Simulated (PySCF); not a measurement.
In(H)2(Me)(PH3) (CH₈InP), SMILES P.[CH3][InH2] (of its parts, which are bonded in the computed structure), neutral, multiplicity 1.

Geometry: B3LYP-D3(BJ)/def2-SVP. The structure was generated by enumeration; whether it is a known compound was not checked. The def2 effective core potentials stand for the cores of In; spin–orbit coupling is left out.

The numbers are results of HF/def2-TZVP (PySCF), not measurements.

```
Quantity                                                                                                         Value
---------------------------------------------------------------------------------------------  -----------------------
total energy                                                                                        -572.45868 hartree
highest occupied level                                                                                        -9.71 eV
lowest empty level                                                                                             1.85 eV
orbital gap                                                                                                   11.56 eV
dipole moment                                                                                                   3.41 D
quadrupole, principal values (traceless, Buckingham form, about the centre of nuclear charge)  -7.05, -5.89, 12.94 D·Å
mean static polarisability                                                                       77.5 bohr³ (11.49 Å³)
polarisability, principal values                                                                70.5, 78.0, 84.1 bohr³
```
